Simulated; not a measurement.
Reactions of CH$_{4}$F$_{2}$SSn (`C[S][SnH]([F])[F]`).

Gas-phase electronic energies from the program, PBE0-D4/def2-TZVP geometries. CCSD(T)/CBS is the MP2 limit (def2-TZVPP, def2-QZVPP) plus CCSD(T) − MP2 in def2-TZVPP, frozen cores. This one scheme is used for every species. DFT in def2-TZVPP. def2 core potentials past Kr. For Sb, Sn outer-core shells are correlated without core-valence functions, which leaves a few kJ/mol of doubt a bond. One conformer a species, not always the lowest.

```
                                                                           reaction  B97M-V (kJ/mol)  MP2/CBS(def2) (kJ/mol)  RPA@PBE/def2-TZVPP (kJ/mol)  ωB97X-V (kJ/mol)
                         `C[S][SnH]([F])[F]` + `CC` → `C[CH2][SnH]([F])[F]` + CH₃SH               81                      74                           63                72
                            `C[S][SnH]([F])[F]` + CH₄ → `C[S][SnH]([CH3])[F]` + H–F               94                      63                           67                81
              `C[S][SnH]([F])[F]` + `OB(Cl)CCl` → `C[S][SnH]([F])[Cl]` + `OB(Cl)CF`               17                      26                           18                17
                 `C[S][SnH]([F])[F]` + `O[SiH3]` → `[F][SnH]([F])[O][SiH3]` + CH₃SH               24                      27                           16                22
`C[S][SnH]([F])[F]` + `[CH3][SbH][SiH3]` → `C[S][SnH]([CH3])[F]` + `[F][SbH][SiH3]`               17                      26                           23                19
```

**Question.** Give the CCSD(T)/CBS values in the same order. (Estimate.)

**Answer.** The program gave: 71, 68, 22, 23, 22 kJ/mol.

Largest T1 diagnostic: 0.014, for `[F][SbH][SiH3]`.

Wall-clock times of runs on species here (2 to 12 atoms): PBE0-D4/def2-TZVPP single point (14 runs), 0.15 to 5.5 s each on 2 to 4 threads, plus one NVIDIA H100 GPU for one of the runs; PBE0-D4/def2-TZVP vibrational analysis (14 runs), 1.2 s to 5.1 min each on 2 to 4 threads, plus one NVIDIA H100 GPU for 2 of the runs. They ran on various AMD EPYC, Arm Neoverse and Intel Xeon processors (where recorded). Some hosts and some GPUs were shared, so the times are rough. The program was a development build.
